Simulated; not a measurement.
The numbers below are computed, except where a source is named.
Question: The mean radii <r> (bohr) of the occupied orbitals of an atom or ion are listed with their occupations. Code: a radial shooting solver on a logarithmic mesh with Libxc functionals. Model: Dirac Kohn-Sham, PBE, spin-unpolarised, spherical densities, point nucleus.

orbital  occ.       <r>
1s1/2       2  0.009718
2s1/2       2   0.03995
2p1/2       2   0.03114
2p3/2       4   0.04462
3s1/2       2    0.1062
3p1/2       2   0.09848
3p3/2       4    0.1225
3d3/2       4    0.1044
3d5/2       6    0.1109
4s1/2       2    0.2281
4p1/2       2    0.2243
4p3/2       4    0.2682
4d3/2       4    0.2596
4d5/2       6    0.2711
4f5/2       6    0.2504
4f7/2       8    0.2558
5s1/2       2    0.4519
5p1/2       2    0.4606
5p3/2       4    0.5468
5d3/2       4    0.5785
5d5/2       6    0.6042
6s1/2       2    0.9260
6p1/2       2    0.9929
5f5/2       6    0.7034
5f7/2       8    0.7205
6p3/2       4     1.233
6d3/2       4     1.668
7s1/2       2     2.444
6d5/2       6     1.829

Name the element and its charge. Open shells, if any, fill j = l - 1/2 first.

Answer: Z = 112, copernicium, charge 0: Cn in [Rn] 5f14 6d10 7s2. The 1s radius gives Z: for a bare nucleus <r> = (2 gamma + 1)/(2Z) with gamma = sqrt(1 - (Z/c)^2), 0.009609 bohr for Z = 112, and screening makes it slightly larger (0.009718 here). The occupations add up to 112, and the charge is Z minus that.

The calculation behind this took 0.28 s on one thread (processor not recorded).
